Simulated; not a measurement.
Basis sets compared for Mo(CH)(OtBu)3 (C13H28MoO3). The state is a singlet with charge 0. Geometry PBE-D4/def2-SVP. The program on 2 threads of AMD EPYC 7R13 on a shared host and a share (18 GiB) of an NVIDIA H100 80GB HBM3; times are rough, and most runs start from earlier orbitals.

Cartesian coordinates in Å:
```
Mo -0.157 0.224 0.106
C 0.692 -1.173 -0.508
H 1.228 -2.055 -0.896
O -1.474 -0.415 1.290
C -1.951 -1.683 1.790
C -0.800 -2.394 2.512
C -3.089 -1.343 2.761
C -2.461 -2.516 0.607
H -1.133 -3.364 2.933
H 0.033 -2.583 1.804
H -0.418 -1.765 3.341
H -2.713 -0.705 3.585
H -3.524 -2.265 3.199
H -3.892 -0.791 2.235
H -1.635 -2.703 -0.109
H -3.270 -1.975 0.076
H -2.860 -3.493 0.950
O -0.909 1.101 -1.380
C -0.925 0.968 -2.818
C -1.497 -0.406 -3.186
C -1.829 2.098 -3.327
C 0.509 1.128 -3.338
H -1.539 -0.536 -4.287
H -0.863 -1.209 -2.759
H -2.523 -0.519 -2.780
H -2.850 1.992 -2.909
H -1.899 2.081 -4.434
H -1.427 3.083 -3.015
H 1.156 0.329 -2.921
H 0.923 2.109 -3.028
H 0.542 1.069 -4.445
O 1.122 1.293 0.982
C 2.536 1.259 1.271
C 2.833 0.021 2.127
C 3.311 1.216 -0.052
C 2.831 2.551 2.044
H 3.908 -0.029 2.395
H 2.240 0.048 3.063
H 2.564 -0.898 1.569
H 3.044 0.300 -0.617
H 4.405 1.215 0.128
H 3.058 2.097 -0.675
H 2.231 2.588 2.975
H 2.570 3.435 1.428
H 3.904 2.615 2.314
```

In the def2 sets Mo takes a core potential; there is no spin–orbit coupling. Single mean-field runs in def2-TZVP are fitted with def2-universal-jkfit. The restricted singlet is unstable towards broken spin symmetry in Hartree–Fock (as tested in another run); at PBE-D4/def2-SVP, PBE-D4/def2-TZVP, PBE0-D4/def2-SVP, PBE0-D4/def2-TZVP this wasn't settled.

Binding counts from free atoms (Mo septet, C triplet, H doublet, O triplet) in the same basis, without a counterpoise term.

| level | functions | energy (Eh) | HOMO (eV) | LUMO (eV) | binding per atom (eV) | wall time |
| --- | --- | --- | --- | --- | --- | --- |
| PBE-D4/def2-SVP | 395 | -804.8095 | -5.47 | -1.45 | 4.38 | 8.5 s |
| PBE0-D4/def2-SVP | 395 | -804.8334 | -6.76 | -0.67 | 4.28 | 10 s |

Task: Estimate the rows for PBE-D4/def2-TZVP (with forces), PBE0-D4/def2-TZVP.

Result: 
```json
{"level": "PBE-D4/def2-TZVP (with forces)", "functions": "704", "energy (Eh)": "-805.6420", "HOMO (eV)": "-5.55", "LUMO (eV)": "-1.54", "binding per atom (eV)": "4.32", "wall time": "13 s"}
{"level": "PBE0-D4/def2-TZVP", "functions": "704", "energy (Eh)": "-805.6524", "HOMO (eV)": "-6.79", "LUMO (eV)": "-0.72", "binding per atom (eV)": "4.23", "wall time": "16 s"}
```
